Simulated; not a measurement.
Ideal-gas functions of CH3BN2O (`N#CB(N)O`) at 800 K and 1 bar, from a frequency run at PBE0-D4/def2-TZVP.

Molar mass 69.86 g/mol, point group Cs (symmetry number 1), electronic degeneracy 1, moments of inertia 52.804, 132.1, 184.903 u Å². Harmonic wavenumbers (cm⁻¹, unscaled): 165, 250, 368, 449, 498, 527, 595, 648, 688, 919, 1020, 1320, 1471, 1638, 2360, 3636, 3744, 3916.

Use S(trans) = R[1.5 ln M + 2.5 ln T − 1.1517]; rotational temperatures θ = 24.2544 K / I; S(rot) = R[ln(√π/σ · √(T³/θAθBθC)) + 1.5]; for each mode x = 1.438777 ν̃/T, S = R[x/(eˣ − 1) − ln(1 − e⁻ˣ)] and H = RT x/(eˣ − 1); 1 cm⁻¹ = 0.0119627 kJ/mol; R = 8.31446 J/(mol·K).

Question: By hand: the entropy, in J/(mol·K).

Answer: Translation 182.3. Rotation: θ = 0.4593, 0.1836, 0.1312 K, giving 119.3. Vibration, mode by mode: 18.45, 15.03, 11.90, 10.31, 9.50, 9.06, 8.14, 7.50, 7.05, 5.02, 4.35, 2.84, 2.29, 1.81, 0.63, 0.09, 0.08, 0.06, in all 114.1. Electronic 0.0. Sum 415.7 J/(mol·K).

Question: By hand: H − E and G − E in kJ/mol, counted from the electronic energy.

Answer: Zero-point energy ½ × 24212 × 0.0119627 = 144.8; thermal vibration 48.2; translation, rotation and pV give 4 RT = 26.6. H − E = 219.6 kJ/mol, and G − E = 219.6 − 800 × 415.7/1000 = -113.0 kJ/mol.

Vibration gives 27 % of the entropy. The sum counts one conformer and one mirror image; others add a mixing term.

Wall-clock times of runs on this molecule (8 atoms): PBE0-D4/def2-TZVP relaxation, 26 s; PBE0-D4/def2-TZVP vibrational analysis, 1.7 min. They ran on 2 threads of Arm Neoverse V1. The hosts were shared with other jobs. The program was a development build.
